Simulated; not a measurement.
Species: Fr. Configuration: [Rn] 7s1 (the NIST ground configuration).

Calculated with a radial shooting solver on a logarithmic mesh with Libxc functionals: Dirac Kohn-Sham, PBE, spin-unpolarised, spherical densities, finite nucleus; Fermi nuclear charge, rms radius 5.6951 fm.

Energy parts (eV):
part                       energy
total                  -661737.10
kinetic                 787775.25
electron-nucleus      -1688646.35
Hartree                 250912.29
exchange-correlation    -11778.30

Orbitals (lengths in bohr, moments of r in powers of bohr; <r^-3> diverges for s and p1/2):
orbital	occ.	eigenvalue (eV)	<1/r>	<r^2>	<r^-3>
1s1/2	2	-101100.6	111.3	0.0003058	-
2s1/2	2	-18478.08	27.82	0.004546	-
2p1/2	2	-17796.67	27.79	0.003165	-
2p3/2	4	-14887.92	21.36	0.004337	28870
3s1/2	2	-4557.117	10.17	0.02940	-
3p1/2	2	-4245.213	10.09	0.02654	-
3p3/2	4	-3585.218	8.398	0.03276	6991
3d3/2	4	-3076.727	8.300	0.02477	1236
3d5/2	6	-2939.173	7.941	0.02644	980.7
4s1/2	2	-1102.156	4.345	0.1385	-
4p1/2	2	-963.6358	4.237	0.1392	-
4p3/2	4	-796.6848	3.654	0.1684	1782
4d3/2	4	-572.0171	3.467	0.1710	291.0
4d5/2	6	-540.9490	3.341	0.1807	225.1
4f5/2	6	-247.2781	3.043	0.1839	52.91
4f7/2	8	-239.6592	2.996	0.1891	49.84
5s1/2	2	-220.4990	1.873	0.6308	-
5p1/2	2	-169.5830	1.758	0.7005	-
5p3/2	4	-133.8324	1.545	0.8545	378.6
5d3/2	4	-60.2166	1.300	1.180	47.43
5d5/2	6	-55.2539	1.254	1.259	36.06
6s1/2	2	-28.2167	0.7414	3.505	-
6p1/2	2	-15.5568	0.6310	4.790	-
6p3/2	4	-11.0094	0.5435	6.299	45.61
7s1/2	1	-2.1702	0.2259	34.82	-

The highest occupied level is 7s1/2 at -2.170 eV. The electron density at the nucleus is 4.087e+06 e/bohr^3. For comparison, the ionisation energy in NIST's Atomic Spectra Database is 4.073 eV (measured). In exact Kohn-Sham theory the highest level is minus the ionisation energy, but local and semilocal functionals leave it too shallow, through self-interaction and a potential that decays too fast; potentials with the right tail come closer. Summed over all electrons, <r^2> = 101.1 bohr^2, which gives a Langevin (diamagnetic) susceptibility term of -80.1 x 10^-6 cm^3/mol. The density falls to 0.001 e/bohr^3 at r = 4.91 bohr.

Beside tabulated values, note that spin-unpolarised runs miss the spin-polarisation part of the exchange energy of open shells.

Timing: the run behind this took 0.2 s (wall time) on one thread (processor not recorded).
